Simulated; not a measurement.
Start from `F[SiH2]NP` and change one atom or group to get `F[SiH2]NC[SiH3]`.

PBE0-D4/def2-TZVP geometries, multiplicity 1. Each molecule was computed in one conformer, which needn't be the lowest.

| property | `F[SiH2]NP` |
| --- | --- |
| size of the dipole moment (ωB97M-V/def2-TZVPP) / D | 1.30 |
| size of the dipole moment (PBE/def2-TZVPP) / D | 1.22 |
| size of the dipole moment (B3LYP/def2-TZVPP) / D | 1.31 |
| HOMO–LUMO gap (PBE/def2-TZVPP) / eV | 5.37 |
| HOMO–LUMO gap (PBE0/def2-TZVPP) / eV | 7.45 |
| LUMO energy (PBE0/def2-TZVPP) / eV | -0.09 |

Question: Give the same properties after the change, and the shifts. (An estimate is asked.)

Answer: The calculation gave: 
```tsv
property	`F[SiH2]NC[SiH3]`	shift
size of the dipole moment (ωB97M-V/def2-TZVPP) / D	2.16	0.86
size of the dipole moment (PBE/def2-TZVPP) / D	2.18	0.96
size of the dipole moment (B3LYP/def2-TZVPP) / D	2.17	0.86
HOMO–LUMO gap (PBE/def2-TZVPP) / eV	5.50	0.13
HOMO–LUMO gap (PBE0/def2-TZVPP) / eV	7.71	0.26
LUMO energy (PBE0/def2-TZVPP) / eV	0.23	0.32
```

With PBE0 the HOMO rises by 0.06 eV and the LUMO rises by 0.32 eV, so the gap widens by about 0.26 eV. PBE moves the HOMO by 0.26 eV and ωB97M-V by -0.09 eV. Dipoles are sizes alone; their direction can turn.

B3LYP here is the variant with VWN-RPA as its local correlation; programs differ in this.

Positive LUMOs are unbound, so they and the gaps depend on the basis.

Wall-clock times of runs on species here (9 to 13 atoms): PBE0-D4/def2-TZVPP single point (2 runs), 2.2 to 4 s each on 2 to 4 threads; wB97M-V/def2-TZVPP single point (2 runs), 7 to 16 s each on 2 to 4 threads; PBE0-D4/def2-TZVP relaxation (2 runs), 19 to 32 s each on 2 to 4 threads; PBE0-D4/def2-TZVP vibrational analysis, 2.3 min on 2 threads. They ran on Arm Neoverse V1 or Intel Xeon 6975P-C. The hosts were shared with other jobs. The program was a development build.
